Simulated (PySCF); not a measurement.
# Mt¹⁰¹⁺ (meitnerium, charge +101) across methods

[He] 2s2 2p4, high-spin 3P determinant. Calculation: PySCF 2.14, in an uncontracted even-tempered set (17 s from 100 bohr⁻², ratio 2.2; 14 p from 130 bohr⁻², ratio 2.2; 5 d from 490 bohr⁻², ratio 2.4; 5 f from 740 bohr⁻², ratio 2.4; 4 g from 1100 bohr⁻², ratio 2.4); scalar relativity by spin-free X2C-1e. The B2PLYP total includes its PT2 part (frozen core); its orbital energies are those of the SCF part.

```
 method  E (hartree)  mean ε 2s β (eV)  mean ε 2p α (eV)  mean ε 2p β (eV)  Σ⟨r²⟩ (bohr²)   ⟨S²⟩
    LDA    -24369.01          -47820.9          -40069.0          -39964.2        0.01267  2.000
 r2SCAN    -24390.25          -47879.4          -40115.7          -40019.3        0.01266  2.000
 B2PLYP    -24389.26          -48003.4          -40233.9          -40131.4        0.01266  2.000
r2SCANh    -24389.68          -47904.3          -40140.9          -40042.9        0.01266  2.000
    PBE    -24392.77          -47859.6          -40081.0          -39989.3        0.01266  2.000
   PBE0    -24390.71          -47926.9          -40152.7          -40055.8        0.01266  2.000
```

Question: Estimate the same row for UHF.

Answer: E (hartree) = -24384.28801; mean ε 2s β (eV) = -48126.9; mean ε 2p α (eV) = -40366.3; mean ε 2p β (eV) = -40253.8; Σ⟨r²⟩ (bohr²) = 0.01266; ⟨S²⟩ = 2.000.

Spin-orbit coupling is strong in this species (close to jj coupling), so the high-spin LS determinant is a model state, not a physical level.
